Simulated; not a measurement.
# Nudged elastic band run: BCl2H6NSi

Input file:

```yaml
crystal:
  periodic: [false, false, false]
  atoms:
    - { symbol: B, position_ang: [0.309827, -0.54705, 0.318505] }
    - { symbol: "N", position_ang: [0.22333, -1.2301, 1.526581] }
    - { symbol: H, position_ang: [-0.645678, -1.612688, 1.873108] }
    - { symbol: H, position_ang: [1.021958, -1.365335, 2.13155] }
    - { symbol: Cl, position_ang: [1.860728, 0.112152, -0.223569] }
    - { symbol: Cl, position_ang: [-1.134873, -0.338302, -0.687712] }
    - { symbol: Si, position_ang: [-1.006048, 3.103215, 1.002113] }
    - { symbol: H, position_ang: [-2.460702, 2.905419, 0.765415] }
    - { symbol: H, position_ang: [-0.796512, 4.375049, 1.746951] }
    - { symbol: H, position_ang: [-0.284079, 3.159985, -0.294439] }
    - { symbol: H, position_ang: [-0.481752, 1.974155, 1.818396] }
basis:
  gaussian: { orbitals: "6-31G*" }
hamiltonian:
  xc: r2scan
  dispersion: d4
neb:
  order_check: false
  images: 5
  f_tol: 0.05
  max_iterations: 60
  final_atoms:
    - { symbol: B, position_ang: [-0.07376095, 0.56657454, 0.33561579] }
    - { symbol: "N", position_ang: [-0.21900526, -0.27245935, 1.73290772] }
    - { symbol: H, position_ang: [0.04823238, -1.2501349, 1.57348331] }
    - { symbol: H, position_ang: [0.39423549, 0.1087015, 2.45825992] }
    - { symbol: Cl, position_ang: [1.72018078, 0.36632886, -0.09526699] }
    - { symbol: Cl, position_ang: [-1.21383115, -0.33267784, -0.81999665] }
    - { symbol: Si, position_ang: [-0.60677166, 2.51178082, 0.61323005] }
    - { symbol: H, position_ang: [-2.02010385, 2.63168852, 1.09905045] }
    - { symbol: H, position_ang: [0.24553167, 3.17429394, 1.65362107] }
    - { symbol: H, position_ang: [-0.48439544, 3.29248449, -0.64740433] }
    - { symbol: H, position_ang: [-1.184113, -0.26008058, 2.07339865] }
  initial_path:
    images:
      - { positions_ang: [[0.309827, -0.54705, 0.318505], [0.22333, -1.2301, 1.526581], [-0.645678, -1.612688, 1.873108], [1.021958, -1.365335, 2.13155], [1.860728, 0.112152, -0.223569], [-1.134873, -0.338302, -0.687712], [-1.006048, 3.103215, 1.002113], [-2.460702, 2.905419, 0.765415], [-0.796512, 4.375049, 1.746951], [-0.284079, 3.159985, -0.294439], [-0.481752, 1.974155, 1.818396]] }
      - { positions_ang: [[0.21899552, -0.34902561, 0.2008951], [0.14912067, -0.83214506, 1.63888625], [-0.72395394, -1.191117, 2.03654549], [0.9684633, -0.8338716, 2.22848588], [1.79562288, 0.11475917, -0.45930192], [-1.27487806, -0.20700853, -0.79039099], [-0.89505087, 2.74643985, 0.91787507], [-2.3115624, 2.70591821, 0.59000453], [-0.76650493, 3.5824654, 1.90082337], [-0.10976793, 3.13492832, -0.09306882], [-0.44428523, 1.66515685, 1.80614505]] }
      - { positions_ang: [[0.12816403, -0.15100121, 0.0832852], [0.07491135, -0.43419013, 1.7511915], [-0.80222988, -0.769546, 2.19998297], [0.91496859, -0.3024082, 2.32542175], [1.73051775, 0.11736634, -0.69503484], [-1.41488312, -0.07571506, -0.89306998], [-0.78405374, 2.3896647, 0.83363714], [-2.1624228, 2.50641742, 0.41459406], [-0.73649787, 2.78988179, 2.05469574], [0.06454314, 3.10987165, 0.10830135], [-0.40681846, 1.3561587, 1.7938941]] }
      - { positions_ang: [[0.03733255, 0.04702318, -0.0343247], [0.00070202, -0.03623519, 1.86349674], [-0.88050582, -0.34797499, 2.36342046], [0.86147389, 0.2290552, 2.42235763], [1.66541263, 0.11997351, -0.93076775], [-1.55488818, 0.05557841, -0.99574897], [-0.67305661, 2.03288955, 0.74939922], [-2.0132832, 2.30691662, 0.23918359], [-0.7064908, 1.99729819, 2.2085681], [0.2388542, 3.08481497, 0.30967153], [-0.36935169, 1.04716056, 1.78164315]] }
      - { positions_ang: [[0.00030138, 0.22020697, 0.08898879], [-0.07253374, -0.11497658, 1.81996707], [-0.57092642, -0.64869496, 2.10010808], [0.70572776, 0.1889373, 2.43432506], [1.68366868, 0.20209196, -0.6522675], [-1.4412025, -0.07384034, -0.93716486], [-0.65096162, 2.19251997, 0.70400949], [-2.01555675, 2.41517392, 0.52580588], [-0.38914998, 2.3896301, 2.02358576], [-0.00222901, 3.15403814, -0.00935376], [-0.6409388, 0.61141351, 1.87889498]] }
      - { positions_ang: [[-0.03672978, 0.39339075, 0.21230229], [-0.1457695, -0.19371797, 1.77643739], [-0.26134702, -0.94941493, 1.8367957], [0.54998162, 0.1488194, 2.44629249], [1.70192473, 0.28421041, -0.37376724], [-1.32751683, -0.20325909, -0.87858076], [-0.62886664, 2.3521504, 0.65861977], [-2.0178303, 2.52343122, 0.81242816], [-0.07180916, 2.78196202, 1.83860342], [-0.24331223, 3.22326131, -0.32837905], [-0.9125259, 0.17566647, 1.97614682]] }
      - { positions_ang: [[-0.07376095, 0.56657454, 0.33561579], [-0.21900526, -0.27245935, 1.73290772], [0.04823238, -1.2501349, 1.57348331], [0.39423549, 0.1087015, 2.45825992], [1.72018078, 0.36632886, -0.09526699], [-1.21383115, -0.33267784, -0.81999665], [-0.60677166, 2.51178082, 0.61323005], [-2.02010385, 2.63168852, 1.09905045], [0.24553167, 3.17429394, 1.65362107], [-0.48439544, 3.29248449, -0.64740433], [-1.184113, -0.26008058, 2.07339865]] }
```

Run as:

```bash
$ dft run input.yaml --threads 4 --pin off --max-ram 5120MiB --backend cpu --events-out ev --progress --plain --runs-dir out
```

Output, in part (warnings, iteration lines):

```
NEB end point (image 0): max|allowed force component| = 2.593e-2 eV/Å (the criterion of neb.relax_end_points is 1.000e-2)
NEB end point (image 6): max|allowed force component| = 8.544e-3 eV/Å (the criterion of neb.relax_end_points is 1.000e-2)
NEB iter   1: max|band force component| = 2.539e1 eV/Å  barrier→ = 6.5990 eV  barrier← = 6.3393 eV  Δτ_max = 0.2000 Å  (199 SCF iters)
NEB iter   2: max|band force component| = 3.034e0 eV/Å  barrier→ = 3.8078 eV  barrier← = 3.5481 eV  Δτ_max = 0.2000 Å  (168 SCF iters)
NEB iter   3: max|band force component| = 4.700e0 eV/Å  barrier→ = 3.0298 eV  barrier← = 2.7701 eV  Δτ_max = 0.0997 Å  (164 SCF iters)
NEB iter   4: max|band force component| = 1.208e0 eV/Å  barrier→ = 2.7924 eV  barrier← = 2.5327 eV  Δτ_max = 0.1995 Å  (146 SCF iters)
NEB iter   5: max|band force component| = 7.481e-1 eV/Å  barrier→ = 2.6566 eV  barrier← = 2.3969 eV  Δτ_max = 0.1973 Å  (142 SCF iters)
NEB iter   6: max|band force component| = 6.514e-1 eV/Å  barrier→ = 2.4987 eV  barrier← = 2.2390 eV  Δτ_max = 0.1984 Å  (143 SCF iters)
NEB iter   7: max|band force component| = 1.184e0 eV/Å  barrier→ = 2.2636 eV  barrier← = 2.0039 eV  Δτ_max = 0.0999 Å  (142 SCF iters)
NEB iter   8: max|band force component| = 8.925e-1 eV/Å  barrier→ = 2.0711 eV  barrier← = 1.8113 eV  Δτ_max = 0.1015 Å  (144 SCF iters)
NEB iter   9: max|band force component| = 9.097e-1 eV/Å  barrier→ = 1.9405 eV  barrier← = 1.6808 eV  Δτ_max = 0.1000 Å  (144 SCF iters)
NEB iter  10: max|band force component| = 1.014e0 eV/Å  barrier→ = 1.8170 eV  barrier← = 1.5573 eV  Δτ_max = 0.1995 Å  (142 SCF iters)
NEB iter  11: max|band force component| = 1.252e0 eV/Å  barrier→ = 1.6307 eV  barrier← = 1.3710 eV  Δτ_max = 0.1968 Å  (137 SCF iters)
NEB iter  12: max|band force component| = 1.266e0 eV/Å  barrier→ = 1.4872 eV  barrier← = 1.2275 eV  Δτ_max = 0.1982 Å  (138 SCF iters)
NEB iter  13: max|band force component| = 1.083e0 eV/Å  barrier→ = 1.6112 eV  barrier← = 1.3515 eV  Δτ_max = 0.1976 Å  (140 SCF iters)
NEB iter  14: max|band force component| = 7.082e-1 eV/Å  barrier→ = 1.8418 eV  barrier← = 1.5821 eV  Δτ_max = 0.1989 Å  (140 SCF iters)
NEB iter  15: max|band force component| = 5.467e-1 eV/Å  barrier→ = 2.1195 eV  barrier← = 1.8598 eV  Δτ_max = 0.2000 Å  (144 SCF iters)
NEB iter  16: max|band force component| = 5.045e-1 eV/Å  barrier→ = 2.2646 eV  barrier← = 2.0049 eV  Δτ_max = 0.1985 Å  (144 SCF iters)
NEB iter  17: max|band force component| = 6.918e-1 eV/Å  barrier→ = 2.0457 eV  barrier← = 1.7860 eV  Δτ_max = 0.1006 Å  (143 SCF iters)
NEB iter  18: max|band force component| = 6.603e-1 eV/Å  barrier→ = 1.9076 eV  barrier← = 1.6479 eV  Δτ_max = 0.0997 Å  (147 SCF iters)
NEB iter  19: max|band force component| = 1.144e0 eV/Å  barrier→ = 1.6478 eV  barrier← = 1.3881 eV  CI = image 3  Δτ_max = 0.1005 Å  (142 SCF iters)
NEB iter  20: max|band force component| = 1.027e0 eV/Å  barrier→ = 1.5337 eV  barrier← = 1.2740 eV  CI = image 3  Δτ_max = 0.2000 Å  (145 SCF iters)
NEB iter  21: max|band force component| = 8.347e-1 eV/Å  barrier→ = 1.2928 eV  barrier← = 1.0330 eV  CI = image 3  Δτ_max = 0.2000 Å  (140 SCF iters)
NEB iter  22: max|band force component| = 8.684e-1 eV/Å  barrier→ = 1.1304 eV  barrier← = 0.8706 eV  CI = image 3  Δτ_max = 0.1986 Å  (139 SCF iters)
NEB iter  23: max|band force component| = 9.918e-1 eV/Å  barrier→ = 1.0979 eV  barrier← = 0.8382 eV  CI = image 3  Δτ_max = 0.1983 Å  (141 SCF iters)
NEB iter  24: max|band force component| = 8.974e-1 eV/Å  barrier→ = 0.9491 eV  barrier← = 0.6893 eV  CI = image 3  Δτ_max = 0.2000 Å  (140 SCF iters)
NEB iter  25: max|band force component| = 6.568e-1 eV/Å  barrier→ = 0.7485 eV  barrier← = 0.4887 eV  CI = image 3  Δτ_max = 0.2000 Å  (139 SCF iters)
NEB iter  26: max|band force component| = 8.752e-1 eV/Å  barrier→ = 0.5295 eV  barrier← = 0.2698 eV  CI = image 3  Δτ_max = 0.0993 Å  (141 SCF iters)
NEB iter  27: max|band force component| = 7.012e-1 eV/Å  barrier→ = 0.4652 eV  barrier← = 0.2055 eV  CI = image 3  Δτ_max = 0.1988 Å  (141 SCF iters)
NEB iter  28: max|band force component| = 2.780e-1 eV/Å  barrier→ = 0.4049 eV  barrier← = 0.1452 eV  CI = image 3  Δτ_max = 0.1992 Å  (141 SCF iters)
NEB iter  29: max|band force component| = 4.541e-1 eV/Å  barrier→ = 0.4384 eV  barrier← = 0.1787 eV  CI = image 3  Δτ_max = 0.1002 Å  (141 SCF iters)
NEB iter  30: max|band force component| = 4.240e-1 eV/Å  barrier→ = 0.4469 eV  barrier← = 0.1872 eV  CI = image 3  Δτ_max = 0.0999 Å  (141 SCF iters)
NEB iter  31: max|band force component| = 3.685e-1 eV/Å  barrier→ = 0.4505 eV  barrier← = 0.1908 eV  CI = image 3  Δτ_max = 0.1514 Å  (143 SCF iters)
NEB iter  32: max|band force component| = 4.129e-1 eV/Å  barrier→ = 0.4382 eV  barrier← = 0.1785 eV  CI = image 3  Δτ_max = 0.2000 Å  (142 SCF iters)
NEB iter  33: max|band force component| = 3.975e0 eV/Å  barrier→ = 0.7487 eV  barrier← = 0.4890 eV  CI = image 4  Δτ_max = 0.0996 Å  (138 SCF iters)
NEB iter  34: max|band force component| = 1.375e0 eV/Å  barrier→ = 0.6317 eV  barrier← = 0.3720 eV  CI = image 3  Δτ_max = 0.2000 Å  (144 SCF iters)
NEB iter  35: max|band force component| = 3.838e0 eV/Å  barrier→ = 0.7405 eV  barrier← = 0.4808 eV  CI = image 4  Δτ_max = 0.1994 Å  (141 SCF iters)
NEB iter  36: max|band force component| = 2.551e0 eV/Å  barrier→ = 0.9634 eV  barrier← = 0.7036 eV  CI = image 3  Δτ_max = 0.2000 Å  (140 SCF iters)
NEB iter  37: max|band force component| = 3.735e0 eV/Å  barrier→ = 0.7447 eV  barrier← = 0.4850 eV  CI = image 4  Δτ_max = 0.1991 Å  (142 SCF iters)
NEB iter  38: max|band force component| = 2.222e0 eV/Å  barrier→ = 1.0083 eV  barrier← = 0.7486 eV  CI = image 3  Δτ_max = 0.2000 Å  (142 SCF iters)
NEB iter  39: max|band force component| = 2.432e0 eV/Å  barrier→ = 0.6229 eV  barrier← = 0.3632 eV  CI = image 3  Δτ_max = 0.2000 Å  (141 SCF iters)
NEB iter  40: max|band force component| = 3.511e0 eV/Å  barrier→ = 1.0095 eV  barrier← = 0.7497 eV  CI = image 4  Δτ_max = 0.2000 Å  (143 SCF iters)
NEB iter  41: max|band force component| = 2.268e0 eV/Å  barrier→ = 1.0433 eV  barrier← = 0.7836 eV  CI = image 3  Δτ_max = 0.2000 Å  (142 SCF iters)
NEB iter  42: max|band force component| = 3.158e0 eV/Å  barrier→ = 0.8147 eV  barrier← = 0.5550 eV  CI = image 4  Δτ_max = 0.2000 Å  (144 SCF iters)
NEB iter  43: max|band force component| = 2.098e0 eV/Å  barrier→ = 1.0867 eV  barrier← = 0.8270 eV  CI = image 3  Δτ_max = 0.1998 Å  (143 SCF iters)
NEB iter  44: max|band force component| = 1.834e0 eV/Å  barrier→ = 0.5540 eV  barrier← = 0.2943 eV  CI = image 3  Δτ_max = 0.1994 Å  (141 SCF iters)
NEB iter  45: max|band force component| = 1.024e0 eV/Å  barrier→ = 0.4815 eV  barrier← = 0.2217 eV  CI = image 3  Δτ_max = 0.2000 Å  (136 SCF iters)
NEB iter  46: max|band force component| = 7.862e-1 eV/Å  barrier→ = 0.4280 eV  barrier← = 0.1683 eV  CI = image 3  Δτ_max = 0.1984 Å  (143 SCF iters)
NEB iter  47: max|band force component| = 4.385e-1 eV/Å  barrier→ = 0.3896 eV  barrier← = 0.1299 eV  CI = image 3  Δτ_max = 0.2000 Å  (142 SCF iters)
NEB iter  48: max|band force component| = 7.311e-1 eV/Å  barrier→ = 0.4007 eV  barrier← = 0.1410 eV  CI = image 5  Δτ_max = 0.2000 Å  (141 SCF iters)
NEB iter  49: max|band force component| = 6.764e-1 eV/Å  barrier→ = 0.4232 eV  barrier← = 0.1635 eV  CI = image 3  Δτ_max = 0.1987 Å  (139 SCF iters)
NEB iter  50: max|band force component| = 7.183e-1 eV/Å  barrier→ = 0.4040 eV  barrier← = 0.1443 eV  CI = image 5  Δτ_max = 0.1992 Å  (144 SCF iters)
NEB iter  51: max|band force component| = 1.342e0 eV/Å  barrier→ = 0.4199 eV  barrier← = 0.1602 eV  CI = image 3  Δτ_max = 0.1503 Å  (138 SCF iters)
NEB iter  52: max|band force component| = 3.899e-1 eV/Å  barrier→ = 0.4094 eV  barrier← = 0.1497 eV  CI = image 5  Δτ_max = 0.1968 Å  (146 SCF iters)
NEB iter  53: max|band force component| = 3.650e-1 eV/Å  barrier→ = 0.3837 eV  barrier← = 0.1240 eV  CI = image 5  Δτ_max = 0.1989 Å  (141 SCF iters)
NEB iter  54: max|band force component| = 3.143e-1 eV/Å  barrier→ = 0.4072 eV  barrier← = 0.1475 eV  CI = image 5  Δτ_max = 0.1974 Å  (143 SCF iters)
NEB iter  55: max|band force component| = 3.365e-1 eV/Å  barrier→ = 0.4259 eV  barrier← = 0.1662 eV  CI = image 5  Δτ_max = 0.1001 Å  (143 SCF iters)
NEB iter  56: max|band force component| = 3.484e-1 eV/Å  barrier→ = 0.4347 eV  barrier← = 0.1750 eV  CI = image 5  Δτ_max = 0.0948 Å  (143 SCF iters)
NEB iter  57: max|band force component| = 3.806e-1 eV/Å  barrier→ = 0.4366 eV  barrier← = 0.1769 eV  CI = image 5  Δτ_max = 0.1000 Å  (143 SCF iters)
NEB iter  58: max|band force component| = 4.154e-1 eV/Å  barrier→ = 0.4346 eV  barrier← = 0.1749 eV  CI = image 5  Δτ_max = 0.0996 Å  (144 SCF iters)
NEB iter  59: max|band force component| = 4.143e-1 eV/Å  barrier→ = 0.4222 eV  barrier← = 0.1625 eV  CI = image 5  Δτ_max = 0.1976 Å  (135 SCF iters)
NEB iter  60: max|band force component| = 4.090e-1 eV/Å  barrier→ = 0.3877 eV  barrier← = 0.1280 eV  CI = image 5  Δτ_max = 0.1971 Å  (144 SCF iters)
Error: NEB band did not converge after 60 iterations: max|band force component| = 4.09e-1 eV/Å (threshold 5.0e-2); raise `neb.max_iterations` in a new run, which can start from the last band evaluated (`neb.initial_path`, with `crystal.atoms` and `neb.final_atoms` set to its first and last images), …
```

The run ended unconverged. The band didn't meet its force threshold, so its energies are provisional: the largest band force was still 0.41 eV/Å, and over the last iterations the top moved between 0.39 and 0.43 eV. Neighbouring images lie up to 5.1 Å apart, so the band is torn or far too coarse. Inner images lie below an end point, which means an intermediate or an end that isn't the lowest structure nearby. The orbitals stay closed-shell, which can raise the energy where a bond breaks towards radicals; this wasn't checked here.

Final band (atoms are numbered from 1 in the order of the input):

| image | path coordinate (Å) | energy (kJ/mol) | Si7–H11 (Å) | B1–Si7 (Å) | N2–H11 (Å) |
| --- | --- | --- | --- | --- | --- |
| 0 | 0.00 | 0.0 | 1.49 | 3.94 | 3.29 |
| 1 | 4.06 | 0.0 | 1.49 | 3.95 | 3.33 |
| 2 | 8.12 | -1.4 | 1.49 | 3.71 | 3.02 |
| 3 | 12.18 | 26.3 | 3.17 | 2.04 | 1.02 |
| 4 | 16.24 | 27.1 | 3.15 | 2.04 | 1.02 |
| 5 | 20.30 | 37.4 | 2.93 | 2.04 | 1.02 |
| 6 | 25.41 | 25.1 | 3.19 | 2.04 | 1.02 |

Time of the run: 13 min on 4 threads of Arm Neoverse V1 (shared host), peak memory 0.19 GiB.
